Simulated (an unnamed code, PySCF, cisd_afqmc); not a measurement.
System: HBN, charge 0, doublet. Linear HBN with the hydrogen on boron (SMILES B=[N], doublet), not the isomer BNH.
B3LYP-D3(BJ)/def2-TZVP minimum from the unnamed code:
```xyz
3

B      0.0000     0.0000    -0.6130
N      0.0000     0.0000     0.6925
H      0.0000     0.0000    -1.7820
```
Charge 0, spin multiplicity 2.

Atomisation energy term by term, kcal/mol (programs: unnamed code, cisd_afqmc). UHF or UKS for unpaired electrons; spin-orbit terms are left out. Correlated methods leave the cores frozen. Rows without X2C or -DK are non-relativistic. AFQMC/CISD: phaseless, guided by CISD from CCSD amplitudes; bars are statistical, one sigma. Outlying blocks are dropped, and bars are widened where a walk drifts. Over all cases where full CI ran beside it in this data, AFQMC minus full CI had a median of +0.1 mEh and passed +0.4 mEh in a tenth of the cases. CBS(X,Y): correlation extrapolated as X^-3, Hartree-Fock from the larger set (Q,5: extrapolated as (X+1)exp(-9√X)). A bracket is a step between two methods taken in the basis named. '+ core + X2C': CCSD(T) terms for core correlation (cc-pwCVTZ) and scalar relativity (cc-pVTZ-DK). For partners of very few electrons the exact lower level stands in for a higher one. The UHF reference of HBN (B=[N], doublet) is spin-contaminated (<S^2> up to 0.03 over the pure value in the sets run).

```json
[
 {"term": "Hartree-Fock", "basis": "CBS(cc-pVQZ,cc-pV5Z)", "kcal/mol": "144.03"},
 {"term": "CCSD correlation", "basis": "CBS(cc-pVQZ,cc-pV5Z)", "kcal/mol": "65.37"},
 {"term": "(T)", "basis": "CBS(cc-pVQZ,cc-pV5Z)", "kcal/mol": "5.56"},
 {"term": "CCSDT(Q) - CCSD(T)", "basis": "cc-pVQZ", "kcal/mol": "0.54"},
 {"term": "CCSDTQ - CCSDT(Q)", "basis": "cc-pVDZ", "kcal/mol": "-0.05"},
 {"term": "core correlation", "basis": "cc-pwCVTZ", "kcal/mol": "1.48"},
 {"term": "scalar relativity", "basis": "X2C, cc-pVTZ-DK", "kcal/mol": "-0.15"},
 {"term": "minus zero-point energy", "basis": "Hessian by PySCF at B3LYP-D3(BJ)/def2-TZVP", "kcal/mol": "-8.35"},
 {"term": "sum: D0", "basis": "", "kcal/mol": "208.4"}
]
```

The step beyond CCSD(T) by other levels: CCSDTQ in cc-pVDZ 0.72; AFQMC/CISD in cc-pVDZ 0.47 ± 0.32; CCSDT(Q) in cc-pVDZ 0.77; CCSDT(Q) in cc-pVTZ 0.58 kcal/mol.
